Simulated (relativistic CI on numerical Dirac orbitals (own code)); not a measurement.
**Electric-dipole lines of Pa³⁺**

These numbers are calculated, not measured: Dirac-Coulomb-Breit CI, orbitals from a KLI potential per configuration, QED by a radiative potential, valence Slater integrals scaled by 0.85, P86 correlation energy added to each configuration (own radial code, finite nucleus).

Configurations in the expansion (outside the closed core [Xe] 4f14 5d10 6s2): 5f²6p⁶, 5f6p⁶6d, 6p⁶6d², 5f6p⁶7s, 6p⁶6d7s, 5f6p⁶7p, 6p⁶7s², 5f6p⁶5g, 6p⁶6d7p, 5f²6p⁵6d, 5f6p⁶8s, 5f6p⁶7d, 6p⁶6d6f, 6p⁶7s7p, 5f6p⁶6f, 5f6p⁶8p. Levels of other configurations are missing.

| λ vac (nm) | Lower | Upper | A (s⁻¹) | E lower (eV) | E upper (eV) |
| --- | --- | --- | --- | --- | --- |
| 76.564 | 5f6p⁶6d ¹G°4 [12] | 5f6p⁶6f ¹G4 [123] | 1.72e+09 | 2.0636 | 18.2571 |
| 78.547 | 5f6p⁶6d ³H°4 [8] | 5f6p⁶6f ³I5 [100] | 4.49e+09 | 1.5459 | 17.3307 |
| 79.572 | 5f6p⁶6d ³F°2 [9] | 5f6p⁶6f ³G3 [96] | 2.75e+09 | 1.6626 | 17.2441 |
| 79.632 | 5f6p⁶6d ³F°3 [13] | 5f6p⁶6f ³H4 [111] | 1.79e+09 | 2.1294 | 17.6989 |
| 79.775 | 5f6p⁶6d ³G°4 [20] | 5f6p⁶6f ³H5 [122] | 1.76e+09 | 2.6752 | 18.2170 |
| 80.425 | 5f6p⁶6d ³G°3 [16] | 5f6p⁶6f ³H4 [111] | 2.05e+09 | 2.2827 | 17.6989 |
| 80.563 | 5f6p⁶6d ¹G°4 [12] | 5f6p⁶6f ³I5 [105] | 3.70e+09 | 2.0636 | 17.4534 |
| 80.898 | 5f6p⁶6d ³H°5 [15] | 5f6p⁶6f ³I6 [109] | 4.36e+09 | 2.2538 | 17.5798 |
| 81.591 | 5f6p⁶6d ³H°6 [23] | 5f6p⁶6f ³I7 [117] | 5.15e+09 | 2.8915 | 18.0873 |
| 81.772 | 5f6p⁶6d ³G°5 [27] | 5f6p⁶6f ³H6 [127] | 3.71e+09 | 3.1969 | 18.3590 |
| 81.802 | 5f6p⁶6d ³G°3 [16] | 5f6p⁶6f ³G4 [104] | 2.20e+09 | 2.2827 | 17.4393 |
| 81.933 | 5f6p⁶6d ³G°4 [22] | 5f6p⁶6f ³G5 [115] | 2.23e+09 | 2.8181 | 17.9504 |
| 82.823 | 5f6p⁶6d ¹D°2 [18] | 5f6p⁶6f ³D3 [106] | 2.47e+09 | 2.5234 | 17.4931 |
| 83.861 | 5f6p⁶6d ¹F°3 [30] | 5f6p⁶6f ³F4 [133] | 2.60e+09 | 3.7101 | 18.4946 |
| 86.752 | 5f6p⁶6d ¹H°5 [32] | 5f6p⁶6f ¹I6 [134] | 4.47e+09 | 4.2436 | 18.5354 |
| 145.10 | 5f6p⁶6d ³H°5 [15] | 5f6p⁶7p ³G4 [56] | 5.65e+08 | 2.2538 | 10.7989 |
| 145.68 | 5f6p⁶6d ³H°6 [23] | 5f6p⁶7p ³G5 [60] | 1.05e+09 | 2.8915 | 11.4024 |
| 145.71 | 5f6p⁶6d ¹G°4 [12] | 5f6p⁶7p ¹F3 [55] | 6.54e+08 | 2.0636 | 10.5723 |
| 164.23 | 5f6p⁶6d ³H°4 [8] | 5f6p⁶7p ³G3 [48] | 5.67e+08 | 1.5459 | 9.0954 |
| 172.25 | 5f6p⁶7p ³G3 [48] | 6p⁶6d7p ³F°4 [73] | 9.46e+08 | 9.0954 | 16.2932 |
| 174.58 | 5f6p⁶6d ¹H°5 [32] | 5f6p⁶7p ¹G4 [59] | 6.31e+08 | 4.2436 | 11.3454 |
| 174.80 | 5f6p⁶7p ³G4 [51] | 5f6p⁶7d ³G°5 [91] | 9.65e+08 | 9.9727 | 17.0658 |
| 177.44 | 5f6p⁶7p ³G4 [51] | 5f6p⁶7d ³G°4 [88] | 9.42e+08 | 9.9727 | 16.9599 |
| 177.84 | 5f6p⁶7s ¹F°3 [37] | 5f6p⁶7p ¹D2 [62] | 1.56e+09 | 5.1931 | 12.1646 |
| 196.12 | 5f6p⁶7s ³F°4 [36] | 5f6p⁶7p ³G5 [60] | 9.49e+08 | 5.0806 | 11.4024 |
| 196.40 | 5f6p⁶7s ³F°3 [34] | 5f6p⁶7p ³G4 [56] | 8.58e+08 | 4.4859 | 10.7989 |
| 208.78 | 5f6p⁶7p ¹F3 [55] | 5f6p⁶7d ³G°4 [81] | 9.04e+08 | 10.5723 | 16.5109 |
| 209.06 | 5f6p⁶7p ¹G4 [59] | 5f6p⁶7d ¹H°5 [99] | 9.80e+08 | 11.3454 | 17.2759 |
| 211.39 | 5f6p⁶7p ³G5 [60] | 5f6p⁶7d ³H°6 [98] | 1.27e+09 | 11.4024 | 17.2677 |
| 212.09 | 5f6p⁶7p ³G4 [56] | 5f6p⁶7d ³H°5 [84] | 1.17e+09 | 10.7989 | 16.6447 |

Terms are leading LS components. Brackets give the number of a level in order of energy, since labels repeat. The list gives strong lines, with weight on those to low levels, without lines whose two gauges differ by over a factor of 2.5, among the lowest 200 of 815 levels, so that lines to higher ones, which can be the strongest, are missing, and without lines across small gaps between configurations, and without 15 lines that miss the measured interval by over 3.5 %, start from a term whose rates miss tabulated ones by over 60 %, have gauges far apart or, lacking measured levels, span too small a gap for the errors found; lines with a level outside our table were not tested and can miss by more. Levels whose partners in the same complex of configurations lie outside the list can be far off, and so can their lines. Rates are taken at the computed energies, electric ones in the length gauge.

For a near-neutral ion this model can misplace configurations by up to about 10,000 cm⁻¹ (more where the count of f electrons changes) and terms by 10 to 25 % of their spread. Rates follow the energies as ν³ (E1, M1) or ν⁵ (E2), so they and the lifetimes can be off by large factors. The fine structure of a lone outer electron comes out too small, for d and f at times inverted, and misplaced configurations move strength between like terms.

LS names give the leading component of a level, which can be under half, so a name can repeat, a term be missing and a line seem to break the LS rules.

Cost: the calculation behind this took 2.9 s on one thread (processor not recorded).
